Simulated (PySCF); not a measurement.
**Basis-set dependence of population analyses: `CB(C)CO`**

Compound: C₃H₉BO.
Bonds: C1–B2, B2–C3, B2–C4, C4–O5. Hydrogens: H6, H7, H8 on C1; H9, H10, H11 on C3; H12, H13 on C4; H14 on O5.

PBE0 throughout (PySCF), one geometry, spherical d and f functions. One conformer (not necessarily the lowest) at the PBE0-D3(BJ)/def2-SVP geometry, without solvent, vibrations or thermal averaging. Atoms taken as equivalent share a column and are averaged.

Mulliken charges (e):

| basis | functions | C1/C3 | B2 | C4 | O5 | H6 (×6) | H12/H13 | H14 |
| --- | --- | --- | --- | --- | --- | --- | --- | --- |
| STO-3G | 34 | -0.340 | +0.335 | -0.156 | -0.294 | +0.079 | +0.063 | +0.194 |
| 6-31G | 63 | -0.725 | +0.664 | -0.296 | -0.631 | +0.173 | +0.153 | +0.371 |
| pcSseg-0 | 63 | -1.048 | +1.028 | -0.476 | -0.672 | +0.237 | +0.214 | +0.366 |
| 6-31G* | 88 | -0.704 | +0.482 | -0.228 | -0.653 | +0.182 | +0.150 | +0.414 |
| cc-pVDZ | 115 | -0.123 | -0.038 | +0.055 | -0.271 | +0.050 | +0.030 | +0.138 |
| def2-SVP | 115 | -0.133 | -0.098 | +0.108 | -0.332 | +0.059 | +0.035 | +0.166 |
| 6-311+G(2d,p) | 189 | -0.699 | +0.643 | -0.421 | -0.377 | +0.163 | +0.147 | +0.284 |
| aug-cc-pVDZ | 196 | +0.538 | +0.290 | +0.806 | -0.546 | -0.239 | -0.151 | +0.111 |
| def2-TZVP | 209 | -0.444 | +0.112 | -0.109 | -0.445 | +0.137 | +0.105 | +0.301 |
| IGLO-III | 265 | -0.540 | +0.480 | -0.232 | -0.419 | +0.126 | +0.110 | +0.275 |
| cc-pVTZ | 276 | -0.362 | +0.144 | -0.016 | -0.325 | +0.104 | +0.053 | +0.190 |
| pcSseg-2 | 306 | -0.173 | +0.165 | +0.105 | -0.415 | +0.044 | +0.018 | +0.191 |

IAO charges (e):

```csv
basis,functions,C1/C3,B2,C4,O5,H6 (×6),H12/H13,H14
STO-3G,34,-0.522,+0.310,-0.255,-0.343,+0.142,+0.121,+0.240
6-31G,63,-0.582,+0.350,-0.225,-0.529,+0.159,+0.134,+0.344
pcSseg-0,63,-0.572,+0.333,-0.218,-0.512,+0.158,+0.132,+0.332
6-31G*,88,-0.565,+0.348,-0.191,-0.536,+0.152,+0.124,+0.344
cc-pVDZ,115,-0.565,+0.346,-0.192,-0.538,+0.153,+0.125,+0.347
def2-SVP,115,-0.555,+0.341,-0.187,-0.535,+0.150,+0.123,+0.344
"6-311+G(2d,p)",189,-0.583,+0.352,-0.200,-0.567,+0.158,+0.134,+0.362
aug-cc-pVDZ,196,-0.580,+0.351,-0.199,-0.567,+0.158,+0.134,+0.362
def2-TZVP,209,-0.583,+0.352,-0.198,-0.563,+0.158,+0.132,+0.360
IGLO-III,265,-0.584,+0.352,-0.201,-0.568,+0.159,+0.134,+0.363
cc-pVTZ,276,-0.583,+0.351,-0.199,-0.561,+0.158,+0.132,+0.360
pcSseg-2,306,-0.583,+0.353,-0.199,-0.566,+0.158,+0.133,+0.362
```

Hirshfeld charges (e):

```csv
basis,functions,C1/C3,B2,C4,O5,H6 (×6),H12/H13,H14
STO-3G,34,-0.111,+0.187,-0.015,-0.195,+0.019,+0.008,+0.118
6-31G,63,-0.175,+0.194,-0.057,-0.245,+0.039,+0.030,+0.163
pcSseg-0,63,-0.182,+0.195,-0.064,-0.236,+0.040,+0.032,+0.166
6-31G*,88,-0.175,+0.189,-0.060,-0.236,+0.039,+0.030,+0.164
cc-pVDZ,115,-0.188,+0.192,-0.074,-0.216,+0.041,+0.031,+0.164
def2-SVP,115,-0.193,+0.197,-0.074,-0.223,+0.042,+0.033,+0.166
"6-311+G(2d,p)",189,-0.192,+0.192,-0.076,-0.224,+0.043,+0.037,+0.161
aug-cc-pVDZ,196,-0.200,+0.197,-0.080,-0.220,+0.045,+0.038,+0.159
def2-TZVP,209,-0.195,+0.194,-0.078,-0.224,+0.043,+0.037,+0.164
IGLO-III,265,-0.199,+0.197,-0.080,-0.222,+0.044,+0.038,+0.161
cc-pVTZ,276,-0.196,+0.196,-0.078,-0.221,+0.043,+0.036,+0.163
pcSseg-2,306,-0.200,+0.198,-0.080,-0.224,+0.045,+0.038,+0.162
```

Some averages cover members that differ in this geometry, most widely: H6 (×6), Mulliken in aug-cc-pVDZ -0.370 to -0.128; C1/C3, Mulliken in 6-311+G(2d,p) -0.725 to -0.673; H6 (×6), Mulliken in 6-31G +0.152 to +0.195; H6 (×6), Mulliken in 6-311+G(2d,p) +0.141 to +0.182 e.

Q: Which scheme is steadiest as the basis changes?

A: Largest range over the bases for any column: Hirshfeld 0.09 e, IAO 0.23 e, Mulliken 1.59 e. Hirshfeld charges move least and Mulliken charges most, counted in e. Without the minimal STO-3G basis the ranges are Hirshfeld 0.03, IAO 0.06, Mulliken 1.59 e.

Q: How much do the charges still move between the two largest bases, cc-pVTZ and pcSseg-2?

A: At most, over all atoms: Mulliken 0.197 e, IAO 0.006 e, Hirshfeld 0.004 e.

Q: What do the same runs give for the total energy, the frontier levels and the dipole moment?

A: 
| basis | energy (Eh) | HOMO (eV) | LUMO (eV) | μ (D) |
| --- | --- | --- | --- | --- |
| STO-3G | -216.7871 | -3.90 | 2.57 | 1.21 |
| 6-31G | -219.4783 | -7.39 | 0.21 | 1.73 |
| pcSseg-0 | -219.0355 | -7.38 | -0.13 | 1.81 |
| 6-31G* | -219.5302 | -7.40 | 0.17 | 1.42 |
| cc-pVDZ | -219.5531 | -7.45 | 0.01 | 1.34 |
| def2-SVP | -219.3835 | -7.52 | -0.03 | 1.41 |
| 6-311+G(2d,p) | -219.6140 | -7.88 | -0.15 | 1.46 |
| aug-cc-pVDZ | -219.5745 | -7.87 | -0.20 | 1.39 |
| def2-TZVP | -219.6289 | -7.82 | -0.12 | 1.42 |
| IGLO-III | -219.6386 | -7.87 | -0.16 | 1.40 |
| cc-pVTZ | -219.6248 | -7.76 | -0.12 | 1.37 |
| pcSseg-2 | -219.6327 | -7.88 | -0.17 | 1.43 |

The dipole is fixed by the density alone, so its range of 0.60 D shows that the density itself changes with the basis, not only its division among atoms.

Timing: 12 timed runs behind this (inputs of 14 atoms) took 2.7 to 38 s of wall time each (median 12 s), on one thread of Arm Neoverse V1. For example: PBE0/STO-3G NMR shielding, 2.7 s; PBE0/6-31G NMR shielding, 5 s; PBE0/def2-SVP NMR shielding, 8 s; PBE0/aug-cc-pVDZ NMR shielding, 19 s; PBE0/IGLO-III NMR shielding, 28 s; PBE0/pcSseg-2 NMR shielding, 38 s. Each time covers all that its run computed. The hosts were shared, so the times are rough.
